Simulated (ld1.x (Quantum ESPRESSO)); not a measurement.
Fm: one change to a TM potential, before and after

| Quantity | Value |
| --- | --- |
| Element | fermium (Fm) |
| Generator | ld1.x (Quantum ESPRESSO) 7.5 |
| Type | norm-conserving Troullier–Martins (Kleinman–Bylander form) |
| Functional | LDA (PZ) |
| Relativity | scalar-relativistic |
| Frozen core | [Xe] 4f14 5d10 6s2 |
| Valence charge | 20 |
| Reference configuration | 5f12 6p6 6d0 7s2 7p0 |
| Partial waves | 6p (bound): rc 1.40 bohr; 6d (bound, empty): rc 3.50 bohr; 5f (bound): rc 1.50 bohr; 7s (bound): rc 2.30 bohr |
| Local potential | the s channel |
| Core correction | none |

Change: all radii scaled by about 1.23 (s 2.82, p 1.72, d 4.30, f 1.84 bohr).

Cutoffs: the cutoffs (Ry, on a coarse ladder) from which the occupation-weighted sum of valence levels, in a spherical-Bessel basis at the reference potential, stays within 10 and 1 mRy of its value at 400 Ry; they do not see the model core or the augmentation charge, which bear on the density cutoff. Errors are all-electron minus pseudo energies relative to the spin-unpolarised reference configuration.

How do hardness, ghosts and transferability respond?

The potential gets softer (140 Ry and 230 Ry → 110 Ry and 180 Ry); of the 9 tests that both files solve, the error grows in 4 and shrinks in 2 by more than 15 % and 0.3 meV (median size 286.9 → 293.5 meV); neither file shows a bound ghost. A larger radius leaves more room for a smooth pseudo-wave, so fewer plane waves are needed.

```tsv
quantity	base	changed
cutoff, loose	140 Ry	110 Ry
cutoff, tight	230 Ry	180 Ry
loose cutoff by channel (10 mRy a level)	p 35 Ry, f 120 Ry, s 10 Ry	p 30 Ry, f 100 Ry, s 6 Ry
bound ghosts	none	none
error for 5f12 6p6 6d0 7s1 7p0, meV [ΔE 7.01 eV]	-2.6	-6.5
error for 5f12 6p6 6d0 7s0 7p0, meV [ΔE 19.91 eV]	-19	-30
error for 5f11 6p6 6d0 7s0 7p0, meV [ΔE 47.34 eV]	-470	-293
error for 5f11 6p6 6d1 7s1 7p0, meV [ΔE 14.17 eV]	-287	-403
error for 5f12 6p6 6d1 7s0 7p0, meV [ΔE 10.43 eV]	-13	-20
error for 5f13 6p6 6d0 7s0 7p0, meV [ΔE 6.66 eV]	-487	-532
error for 5f12 6p6 6d1 7s1 7p0, meV [ΔE 3.58 eV]	-4.7	-1.7
error for 5f12 6p6 6d0 7s2 7p0 (spin-polarised), meV [ΔE -0.51 eV]	+476	+444
error for 5f12 6p6 6d0 7s1 7p0 (spin-polarised), meV [ΔE 6.28 eV]	+474	+421
```

Of two timed runs behind this, the shorter took 3 s of wall time and the longer 4.4 s, on one thread (processor not recorded).
